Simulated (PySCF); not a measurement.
CH3BClF. Atoms are numbered in the order given.

```xyz
7

B      0.1486     0.2218    -0.3220
F      1.4391     0.4082    -0.5494
Cl    -0.2676    -0.7011     1.1300
C     -0.9286     0.7571    -1.3152
H     -1.9033     0.9343    -0.8397
H     -1.0828    -0.0116    -2.0958
H     -0.5889     1.6701    -1.8287
```

The structure is a stationary point at B3LYP-D3(BJ)/def2-SVP.

The numbers are results of PBE0/def2-TZVPD (PySCF), not measurements.

Atomic charges (e):

| atom | meta-Löwdin | IAO |
|---|---|---|
| B1 | 0.44 | ? |
| F2 | -0.28 | ? |
| Cl3 | -0.10 | ? |
| C4 | -0.49 | -0.62 |
| H5 | 0.14 | 0.17 |
| H6 | 0.15 | 0.18 |
| H7 | 0.14 | 0.17 |

Task: What belongs in the gaps? (An estimate is asked for; the answer gives what the named calculation found.)

Result: 
- B1, IAO: 0.50
- F2, IAO: -0.31
- Cl3, IAO: -0.10
